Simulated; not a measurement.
Reactions of C3H9As (`CC[AsH]C`).

Program: an electronic-structure code. Geometries: PBE0-D4/def2-TZVP. ΔE: electronic, gas phase. CCSD(T)/CBS adds triple-zeta CCSD(T) − MP2 to the extrapolated MP2 energy (def2 sets, frozen cores). Functionals use def2-TZVPP. B3LYP here is the variant with VWN-RPA as its local correlation; programs differ in this. For As outer-core shells are correlated without core-valence functions, which leaves a few kJ/mol of doubt a bond. Scalar relativity is left out up to krypton. One conformer a species, not always the lowest.

```json
{"reaction": "`CC[AsH]C` + `C=CCN[SiH3]` → `C[AsH]N[SiH3]` + `C=CCCC`", "CCSD/CBS(def2) (kJ/mol)": "-46", "B3LYP-D4 (kJ/mol)": "-44", "CCSD(T)/CBS(def2) (kJ/mol)": "-46"}
{"reaction": "`CC[AsH]C` + `C[Si](F)(F)[O][AlH2]` → `C[AsH][AlH2]` + `CCO[Si](C)(F)F`", "CCSD/CBS(def2) (kJ/mol)": "172", "B3LYP-D4 (kJ/mol)": "163", "CCSD(T)/CBS(def2) (kJ/mol)": "171"}
{"reaction": "`CC[AsH]C` + `FCSS` → `CSSCF` + `C[AsH]C`", "CCSD/CBS(def2) (kJ/mol)": "-7", "B3LYP-D4 (kJ/mol)": "-12", "CCSD(T)/CBS(def2) (kJ/mol)": "-9"}
{"reaction": "`CC[AsH]C` + `CC[NH][AlH2]` → `CC[N](C)[AlH2]` + `C[AsH]C`", "CCSD/CBS(def2) (kJ/mol)": "33", "B3LYP-D4 (kJ/mol)": "28", "CCSD(T)/CBS(def2) (kJ/mol)": "31"}
```

Largest T1 diagnostic: 0.012, for `FCSS`.

Wall times of runs on species here: PBE0-D4/def2-TZVP vibrational analysis (8 runs), 75 s to 4.2 min each. They ran on 2 to 4 threads of various Arm Neoverse and Intel Xeon processors (where recorded). Some shared hosts; development build.
